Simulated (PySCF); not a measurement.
Can point charges reproduce the dipole moment of `C=NB(OC)OC`?

Coordinates (PBE0-D3(BJ)/def2-SVP, Å) and charges (e) from the PBE0/pcSseg-1 density (PySCF):

| atom | x | y | z | Mulliken | IAO | Hirshfeld | ESP-fitted |
| --- | --- | --- | --- | --- | --- | --- | --- |
| C1 | 2.364 | -0.922 | -0.179 | +0.0313 | -0.0604 | +0.0341 | +0.1750 |
| N2 | 1.379 | -0.425 | 0.423 | -0.4558 | -0.3434 | -0.2016 | -0.6641 |
| B3 | 0.024 | -0.277 | -0.053 | +0.6102 | +0.5325 | +0.2593 | +0.9754 |
| O4 | -0.706 | -1.392 | -0.315 | -0.4989 | -0.4070 | -0.1908 | -0.4783 |
| C5 | -2.067 | -1.299 | -0.647 | -0.0188 | -0.1915 | -0.0344 | -0.0881 |
| O6 | -0.556 | 0.950 | -0.173 | -0.5189 | -0.4161 | -0.1798 | -0.4404 |
| C7 | 0.157 | 2.129 | 0.086 | -0.0327 | -0.1914 | -0.0338 | -0.1227 |
| H8 | 2.335 | -1.287 | -1.227 | +0.1020 | +0.1062 | +0.0456 | +0.0357 |
| H9 | 3.341 | -1.030 | 0.328 | +0.1195 | +0.1377 | +0.0492 | +0.0799 |
| H10 | -2.405 | -2.288 | -0.989 | +0.1194 | +0.1485 | +0.0460 | +0.1105 |
| H11 | -2.245 | -0.563 | -1.448 | +0.1036 | +0.1339 | +0.0387 | +0.0562 |
| H12 | -2.675 | -1.004 | 0.224 | +0.1057 | +0.1336 | +0.0427 | +0.0763 |
| H13 | -0.563 | 2.930 | 0.310 | +0.1195 | +0.1486 | +0.0469 | +0.1044 |
| H14 | 0.752 | 2.437 | -0.791 | +0.1011 | +0.1310 | +0.0401 | +0.0949 |
| H15 | 0.843 | 2.009 | 0.940 | +0.1127 | +0.1379 | +0.0379 | +0.0853 |

Q: Form Σ q r in debye for every column and set it beside the full dipole.

A: The full density gives (0.49, 0.81, -1.16) D, 1.50 D in size; dipole vectors point from the negative to the positive end.

```
    scheme    μx    μy     μz  size (D)  share of the full size (%)  angle to the full dipole (°)
  Mulliken  0.35  1.36  -1.16      1.82                         121                            16
       IAO  0.51  1.30  -0.86      1.64                         109                            21
 Hirshfeld  0.50  0.39  -0.52      0.82                          55                            19
ESP-fitted  0.51  0.82  -1.17      1.52                         101                             1
```

Q: Which set comes closest?

A: Length of the difference vector: ESP-fitted 0.02 D, Mulliken 0.56 D, IAO 0.57 D, Hirshfeld 0.77 D. Closest: ESP-fitted. ESP charges are fitted to the potential around the molecule, whose slowest-falling term is the dipole's. 

Q: What is left for the Hirshfeld atoms' own dipoles?

A: The Hirshfeld atoms' densities add up to the full density, so μ = Σ q r + Σ (atomic dipoles). The atomic dipoles sum to (0.49, 0.81, -1.16) − (0.50, 0.39, -0.52) = (-0.01, 0.42, -0.64) D, 0.77 D in size.

Q: With the origin at the mean of the coordinates, (-0.002, -0.002, -0.234) Å, which are the largest single terms, by size, of the IAO dipole along the direction of the full one?

A: O4 +1.80, H14 +1.26, H12 -1.14, H10 -1.03, C5 +0.97 D; all 15 atoms together +1.53 D. The single terms depend on the origin, their sum doesn't.

Q: Give the size of the full dipole in other units.

A: 1.50 D = 0.590 au = 0.312 e·Å = 5.00 × 10⁻³⁰ C·m.

One conformer (not necessarily the lowest) at the PBE0-D3(BJ)/def2-SVP geometry, without solvent, vibrations or thermal averaging.

Conformer computed: `[CH2:1]=[N:2][B:3]([O:4][CH3:5])[O:6][CH3:7]`: C1–N2–B3–O4 65°, N2–B3–O4–C5 173°, N2–B3–O6–C7 4°.

The PBE0/pcSseg-1 NMR shielding run behind this (15 atoms in its input) needed 32 s on one thread of Arm Neoverse N1, with a peak memory of 0.94 GiB. The host was shared, so the time is rough.
